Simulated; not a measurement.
Program: an electronic-structure code.

input.yaml

```yaml
crystal:
  lattice:
    - [5.048742, 0.0, 0.0]
    - [2.524371, 4.372339, 0.0]
    - [0.0, 0.0, 16.676426]
  atoms:
    - { symbol: H, position: [0.1666667, 0.1666667, 0.0599649] }
    - { symbol: H, position: [0.6666667, 0.1666667, 0.0599649] }
    - { symbol: H, position: [0.1666667, 0.6666667, 0.0599649] }
    - { symbol: H, position: [0.6666667, 0.6666667, 0.0599649] }
    - { symbol: C, position: [0.1666667, 0.1666667, 0.1259263] }
    - { symbol: C, position: [0.6666667, 0.1666667, 0.1259263] }
    - { symbol: C, position: [0.1666667, 0.6666667, 0.1259263] }
    - { symbol: C, position: [0.6666667, 0.6666667, 0.1259263] }
    - { symbol: C, position: [-0.1666667, 0.3333333, 0.1568253] }
    - { symbol: C, position: [0.3333333, 0.3333333, 0.1568253] }
    - { symbol: C, position: [-0.1666667, 0.8333333, 0.1568253] }
    - { symbol: C, position: [0.3333333, 0.8333333, 0.1568253] }
    - { symbol: C, position: [-0.16828509, 0.33441631, 0.25551873] }
    - { symbol: C, position: [0.33378039, 0.33440476, 0.25551179] }
    - { symbol: C, position: [-0.16619166, 0.83224995, 0.25691736] }
    - { symbol: C, position: [0.33484168, 0.83024997, 0.25633407] }
    - { symbol: C, position: [0.00044019, -3.979e-05, 0.270225] }
    - { symbol: C, position: [0.4994994, -4.608e-05, 0.27029022] }
    - { symbol: C, position: [0.00053944, 0.4988248, 0.27252669] }
    - { symbol: C, position: [0.50026839, 0.49935453, 0.281012] }
    - { symbol: F, position: [-0.36617808, 0.23507514, 0.41860807] }
    - { symbol: H, position: [-0.4443408, 0.39006783, 0.37321941] }
basis:
  ecutwfc: 420.0
kpoints:
  mp_grid: { grid: [3, 3, 1] }
hamiltonian:
  xc: pbe
  dispersion: d3bj
  pseudopotentials: { kind: paw, paw: { folder: soft_1 } }
scf:
  occupations: { method: fermi_dirac, width: 0.02 }
  lower_state_search: "off"
  max_iter: 94
neb:
  images: 3
  f_tol: 0.05
  max_iterations: 8
  order_check: false
  constraints: [{ sites: [0, 1, 2, 3, 4, 5, 6, 7, 8, 9, 10, 11] }]
  final_atoms:
    - { symbol: H, position: [0.16666669, 0.16666664, 0.05996489] }
    - { symbol: H, position: [0.66666674, 0.16666664, 0.05996489] }
    - { symbol: H, position: [0.1666667, 0.66666667, 0.05996489] }
    - { symbol: H, position: [0.66666675, 0.66666664, 0.05996489] }
    - { symbol: C, position: [0.16666669, 0.16666664, 0.12592626] }
    - { symbol: C, position: [0.66666674, 0.16666664, 0.12592626] }
    - { symbol: C, position: [0.1666667, 0.66666667, 0.12592626] }
    - { symbol: C, position: [0.66666675, 0.66666664, 0.12592626] }
    - { symbol: C, position: [-0.16666666, 0.33333332, 0.15682528] }
    - { symbol: C, position: [0.33333338, 0.33333332, 0.15682528] }
    - { symbol: C, position: [-0.16666665, 0.83333334, 0.15682528] }
    - { symbol: C, position: [0.3333334, 0.83333331, 0.15682528] }
    - { symbol: C, position: [-0.17514308, 0.33842805, 0.25063261] }
    - { symbol: C, position: [0.32922335, 0.33538833, 0.2559771] }
    - { symbol: C, position: [-0.17514307, 0.83671502, 0.25063261] }
    - { symbol: C, position: [0.32865461, 0.8356727, 0.25316867] }
    - { symbol: C, position: [-0.01010173, 0.00505086, 0.28017267] }
    - { symbol: C, position: [0.49175268, 0.00412498, 0.27182437] }
    - { symbol: C, position: [-0.00942318, 0.50471159, 0.28185062] }
    - { symbol: C, position: [0.49175269, 0.50412235, 0.27182437] }
    - { symbol: F, position: [-0.01812332, 0.00906166, 0.36439816] }
    - { symbol: H, position: [-0.01733609, -0.49133195, 0.34750907] }
  optimiser: cg
```

Command:

```bash
$ dft run input.yaml --threads 1 --pin off --max-ram 3072MiB --backend cpu --events-out ev --progress --plain --runs-dir out
```

Question: What happens when this is run?

Answer: The input was rejected before any iteration.

```
Error: YAML parse error: error: line 70 column 14: unknown variant `cg`, expected one of quadratic_models, fire, lbfgs
  --> <input>:70:14
   |
68 |     - { symbol: F, position: [-0.01812332, 0.00906166, 0.36439816] }
69 |     - { symbol: H, position: [-0.01733609, -0.49133195, 0.34750907] }
70 |   optimiser: cg
   |              ^ unknown variant `cg`, expected one of quadratic_models, fire, lbfgs
71 | checkpoint: { write: ck, compress: false, write_wavefunctions: false, write_ev…
```

Cost: the PBE-D3(BJ) path search behind this (22 atoms in its input) lasted 0.03 s of wall time on one thread of Arm Neoverse N1. The host was shared, so the time is rough. The program was a development build.
